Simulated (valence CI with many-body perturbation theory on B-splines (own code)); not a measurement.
**E1 transitions of Md36+**

Level of theory: valence CI with perturbative core correlation (CI+MBPT): five valence electrons over a frozen Dirac-Fock core [Kr] 4d10 4f14, a basis of 9 s, 9 p, 8 d, 6 f, 3 g, 1 h functions for each j, with the one-electron correlation potential Σ1 (screened to all orders), the two-electron term Σ2, the three-electron term Σ3, Breit, model QED; selected single and double excitations, second order for the rest (own B-spline code, finite nucleus).

The last digits are not significant, and no measured levels were compared; by estimate large intervals hold to a few tenths of a per cent, small ones and those within an open d or f shell to about a per cent. The list stops below the first excitations out of the core.

Lines 1 to 17 of 17 in falling wavelength, among levels below 255.89 eV, chosen from the strongest by gf and those to the six lowest levels. Wavelengths and rates use the calculated energies. Electric multipoles are in the length gauge, E1 and E2 with the static RPA response of the core. Weak lines are less certain than strong ones. Lines between different terms over intervals too small for the method are left out, as are lines whose strength nearly cancels. The highest levels of a list are the least certain.

Levels are named by their leading jj configuration (3d3/2^4 stands for four electrons in 3d with j = 3/2), which in mixed levels can hold well under half, so a name can repeat and another be missing.

| λ vac (nm) | Upper | Lower | A (s⁻¹) | log gf | Branch % |
| --- | --- | --- | --- | --- | --- |
| 509.5 | (5s^2 5p1/2 5p3/2^2) J=1/2 | (5s^2 5p1/2^2 5d3/2) J=3/2 | 2.12e+02 | -5.78 | 0.0 |
| 473.1 | (5s^2 5p1/2^2 5d3/2) J=3/2 | (5s^2 5p1/2 5p3/2^2) J=5/2 | 2.38e+03 | -4.50 | 0.0 |
| 192.0 | (5s^2 5p1/2^2 5d3/2) J=3/2 | (5s^2 5p1/2 5p3/2^2) J=3/2 | 5.63e+02 | -5.91 | 0.0 |
| 40.36 | (5s^2 5p1/2^2 5d5/2) J=5/2 | (5s^2 5p1/2 5p3/2^2) J=5/2 | 3.55e+06 | -3.28 | 0.0 |
| 35.88 | (5s^2 5p1/2^2 5d5/2) J=5/2 | (5s^2 5p1/2 5p3/2^2) J=3/2 | 2.95e+06 | -3.47 | 0.0 |
| 14.92 | (5s 5p1/2^2 5p3/2^2) J=5/2 | (5s^2 5p1/2 5p3/2^2) J=5/2 | 1.12e+10 | -0.65 | 3.8 |
| 14.26 | (5s 5p1/2^2 5p3/2^2) J=5/2 | (5s^2 5p1/2 5p3/2^2) J=3/2 | 1.55e+10 | -0.55 | 5.2 |
| 13.95 | (5s 5p1/2^2 5p3/2^2) J=1/2 | (5s^2 5p1/2 5p3/2^2) J=1/2 | 3.49e+10 | -0.69 | 5.7 |
| 13.80 | (5s 5p1/2^2 5p3/2^2) J=3/2 | (5s^2 5p1/2 5p3/2^2) J=1/2 | 2.08e+07 | -3.63 | 0.0 |
| 13.07 | (5s 5p1/2^2 5p3/2^2) J=3/2 | (5s^2 5p1/2 5p3/2^2) J=5/2 | 4.16e+10 | -0.37 | 3.4 |
| 12.68 | (5s 5p1/2^2 5p3/2^2) J=1/2 | (5s^2 5p1/2 5p3/2^2) J=3/2 | 1.35e+08 | -3.19 | 0.0 |
| 12.56 | (5s 5p1/2^2 5p3/2^2) J=3/2 | (5s^2 5p1/2 5p3/2^2) J=3/2 | 1.29e+10 | -0.91 | 1.0 |
| 9.314 | (5s^2 5p1/2^2 5d3/2) J=3/2 | (5s^2 5p1/2^2 5p3/2) J=3/2 | 3.35e+10 | -0.76 | 100.0 |
| 7.691 | (5s^2 5p1/2^2 5d5/2) J=5/2 | (5s^2 5p1/2^2 5p3/2) J=3/2 | 4.00e+11 | 0.33 | 100.0 |
| 5.805 | (5s 5p1/2^2 5p3/2^2) J=5/2 | (5s^2 5p1/2^2 5p3/2) J=3/2 | 2.71e+11 | -0.09 | 91.0 |
| 5.525 | (5s 5p1/2^2 5p3/2^2) J=1/2 | (5s^2 5p1/2^2 5p3/2) J=3/2 | 5.73e+11 | -0.28 | 94.2 |
| 5.501 | (5s 5p1/2^2 5p3/2^2) J=3/2 | (5s^2 5p1/2^2 5p3/2) J=3/2 | 1.18e+12 | 0.33 | 95.6 |

The run behind this took 2.6 min (wall time) on one thread of Arm Neoverse V1. The host was shared with other jobs.
